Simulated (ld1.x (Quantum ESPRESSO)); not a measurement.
## barium (Ba): RRKJ pseudisation with PBE, scalar-relativistic reference atom.

The input file (ld1.x (Quantum ESPRESSO) 7.5):

```
&input
   title='Ba', zed=56., rel=1, dft='PBE', iswitch=3,
   config='[Xe] 5d0 6s2 6p0',
   nld=3, rlderiv=2.30, eminld=-4.0, emaxld=5.0, deld=0.02
 /
 &inputp
   pseudotype=2, tm=.false., rho0=0.005, lloc=2,
   nlcc=.true.,
   file_pseudopw='Ba.UPF', file_wfcaegen='ae.wfc', file_wfcncgen='nc.wfc', file_beta='beta', file_chi='chi'
 /
3
5S  1  0   2.00   0.00  0.75  0.75  0.0
5P  2  1   6.00   0.00  2.10  2.10  0.0
5D  3  2   0.00   0.00  0.75  0.75  0.0
 &test
   configts(1)='5s2 5p6 5d0 6s2 6p0'
 /
```

Command:

```bash
ld1.x < Ba.in > Ba.out
```

Output (shortened: banner, matrices, multipoles, cross overlaps and the repeated all-electron block are left out):

```
[... start of the log left out ...]
     s(3S/3S) =  1.000000  <r> =   0.2919  <r2> =    0.0974  r(max) =   0.2657
     s(3P/3P) =  1.000000  <r> =   0.2899  <r2> =    0.0975  r(max) =   0.2591
     s(4S/4S) =  1.000000  <r> =   0.6739  <r2> =    0.5124  r(max) =   0.6217
     s(4P/4P) =  1.000000  <r> =   0.7155  <r2> =    0.5822  r(max) =   0.6535
     s(3D/3D) =  1.000000  <r> =   0.2666  <r2> =    0.0839  r(max) =   0.2148
     s(5S/5S) =  1.000000  <r> =   1.6386  <r2> =    3.0189  r(max) =   1.4728
     s(5P/5P) =  1.000000  <r> =   1.9202  <r2> =    4.1873  r(max) =   1.6689
     s(4D/4D) =  1.000000  <r> =   0.8004  <r2> =    0.7442  r(max) =   0.6957
     s(5D/5D) =  1.000000  <r> =   3.5600  <r2> =   15.5520  r(max) =   2.4897
     s(6S/6S) =  1.000000  <r> =   4.7902  <r2> =   25.9466  r(max) =   4.1564
     s(6P/6P) =  1.000000  <r> =   6.4470  <r2> =   47.4223  r(max) =   5.4040

     ------------------------ End of All-electron run ------------------------

     --------------------- Generating NC pseudopotential ---------------------

      Generating local pot.: lloc=2, matching radius rcloc =   0.7500

      Computing core charge for nlcc:

       r > 1.19 : true rho core
       r < 1.19 : rho core = a sin(br)/r    a=  12.78  b=   2.27

      Integrated core pseudo-charge :  10.45

      Wfc   5S  rcut= 0.759  Estimated cut-off energy=      124.32 Ry
      Using 4 Bessel functions for this wfc, rho(0) = 0.005
     l=   0 Node at 0.13528770
      This function has    1 nodes for 0 < r <    0.759

 %%%%%%%%%%%%%%%%%%%%%%%%%%%%%%%%%%%%%%%%%%%%%%%%%%%%%%%%%%%%%%%%%%%%%%%%%%%%%%
     Error in routine compute_phi (1):
     phi has nodes before r_c
 %%%%%%%%%%%%%%%%%%%%%%%%%%%%%%%%%%%%%%%%%%%%%%%%%%%%%%%%%%%%%%%%%%%%%%%%%%%%%%

     stopping ...
```

The run stopped because the RRKJ expansion in Bessel functions gave a pseudo-wave with a node inside its radius.

The run took about 0.1 s on one core of a shared server CPU.
